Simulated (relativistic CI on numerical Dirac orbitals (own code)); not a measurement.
**Radial parameters of Lr¹³⁺**

Calculated at this level of theory: Dirac-Coulomb-Breit CI, separate exchange-only KLI orbitals for each configuration, model QED (radiative potential, 1s self-energy scaled to tabulated hydrogen-like ionisation energies), unscaled Slater integrals (own radial code, finite nucleus).

Slater integrals F^k, G^k are unscaled and averaged over j, outside the closed core [Xe] 4f14 5d10; ζ comes from projecting the Hamiltonian with its Breit term on Σ l·s of the shell.

- 5f4 6s2 6p6: F^2(5f,5f) = 128510, F^4(5f,5f) = 86506, F^6(5f,5f) = 64610, ζ(5f) = 8519.4 cm⁻¹; <r>(5f) = 0.7956, <r^2>(5f) = 0.7249 (bohr units).
- 5f5 6s2 6p5: F^2(5f,5f) = 127430, F^4(5f,5f) = 85711, F^6(5f,5f) = 63982, ζ(5f) = 8225.9, F^2(5f,6p) = 82622, G^2(5f,6p) = 40858, G^4(5f,6p) = 33217, ζ(6p) = 175710 cm⁻¹; <r>(5f) = 0.8022, <r^2>(5f) = 0.7375, <r>(6p) = 1.187, <r^2>(6p) = 1.566 (bohr units).
- 5f5 6s 6p6: F^2(5f,5f) = 127760, F^4(5f,5f) = 85957, F^6(5f,5f) = 64177, ζ(5f) = 8385.1, G^3(5f,6s) = 54131 cm⁻¹; <r>(5f) = 0.8002, <r^2>(5f) = 0.7336, <r>(6s) = 1.038, <r^2>(6s) = 1.195 (bohr units).

Averages of the first 7 configurations, taken without configuration mixing, which lowers the lowest level and can move excited configurations by several eV; other configurations of the list can lie among them:

```tsv
Configuration	Parity	States	Average energy above the lowest level (eV)
5f4 6s2 6p6	even	1001	41.3
5f5 6s2 6p5	even	12012	27.1
5f5 6s 6p6	odd	4004	86.3
5f3 6s2 6p6 6d	odd	3640	118.9
5f3 6s2 6p6 5g	odd	6552	179.0
5f3 6s2 6p6 7s	odd	728	148.3
5f2 6s2 6p6 6d 7s	even	1820	231.6
```

Time and hardware: the calculation behind this needed 3.3 s of wall time on one thread (processor not recorded).
